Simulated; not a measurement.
Input for the program:
Input:
```yaml
crystal:
  periodic: [false, false, false]
  atoms:
    - {symbol: Te, position_ang: [0.21738489, 0.64213979, 0.60817953]}
    - {symbol: Se, position_ang: [-2.03452859, -0.02681516, -0.25003608]}
    - {symbol: H, position_ang: [-2.09732721, 0.83870483, -1.40760115]}
    - {symbol: Se, position_ang: [1.71398091, -0.92006029, -0.64676285]}
    - {symbol: H, position_ang: [1.69193388, -2.03620839, 0.27342886]}
basis:
  gaussian:
    orbitals: def2-SVPD
hamiltonian:
  xc: b3lyp
```

Task: What total energy does B3LYP/def2-SVPD run with an electronic-structure code give?

Result: -5071.9413 Eh

Task: Estimate the number of basis functions that B3LYP/def2-SVPD returns for this input.

Result: 133

Task: Roughly what does it cost on one core?

Result: roughly 11 core-seconds.
